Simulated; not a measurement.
Spin states of WH4, started tetrahedral. Each multiplicity (1, 3) was relaxed separately, from its own PBE0/def2-TZVP with def2 ECPs geometry; that of the singlet:

```xyz
5

W      0.0000     0.0000     0.0000
H     -0.0414     0.0656     1.6996
H      1.5894    -0.0786    -0.6018
H     -0.8034     1.4172    -0.4907
H     -0.7447    -1.4041    -0.6070
```

Charge 0. Energies are electronic, without zero-point terms. Only these multiplicities were tried. The multiplicity alone is fixed; the spatial state is the one that the search reached.

Results with CCSD(T)/def2-TZVP with def2 ECPs (unrestricted):

| state | ΔE (kcal/mol) | <S²> of the reference | point group | bonding | Hessian |
|---|---|---|---|---|---|
| broken-symmetry M_S = 0 state | 7.9 | 1.00 | D2d | same bonds, tetrahedral | minimum |
| triplet | 0.0 | 2.05 | Td | same bonds, tetrahedral | minimum |

- broken-symmetry M_S = 0 state: distances W1–H2 1.712 Å, W1–H3 1.712 Å, W1–H4 1.712 Å, W1–H5 1.712 Å; angles at W1 107, 107, 111, 111, 111, 111°.
- triplet: distances W1–H2 1.712 Å, W1–H3 1.712 Å, W1–H4 1.712 Å, W1–H5 1.712 Å; angles at W1 109, 109, 109, 109, 109, 109°.

Frozen orbitals beyond the core potentials: 0. Spin–orbit coupling is left out, which matters for heavy atoms.
broken-symmetry M_S = 0 state: With <S²> = 1.00 for the reference, this M_S = 0 solution mixes singlet and triplet and is not a pure singlet.
